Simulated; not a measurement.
These are the eigenvalues of the occupied orbitals of an atom or ion with whole-number occupations (eV). Calculated with a radial shooting solver on a logarithmic mesh with Libxc functionals: scalar-relativistic Kohn-Sham, LB94 model potential, spin-polarised, spherical densities, finite nucleus; Fermi nuclear charge, rms radius of each element as measured or else 0.836 A^(1/3) + 0.57 fm.

1s down: -146624.1
1s up: -146623.9
2s down: -33920.08
2s up: -33919.61
2p down: -28766.59
2p up: -28766.26
3s up: -13221.47
3s down: -13210.57
3p up: -11763.62
3p down: -11753.20
3d up: -10824.83

Which element is it, and in what charge state? The configuration may be excited. Open shells, if any, are filled with parallel spins first.

Answer. Z = 99, einsteinium, charge +80: Es80+ in [Ar] 3d1. The list shows which subshells hold electrons but not how many an open one holds; the 1s level, -5388.3 hartree, gives Z - s = 103.8 by -(Z - s)^2/2, which with screening and relativity narrows Z to a few neighbours, and the depths of the outer levels then fix element, charge and occupations together.

The calculation behind this needed 0.19 s of wall time on one thread (processor not recorded).
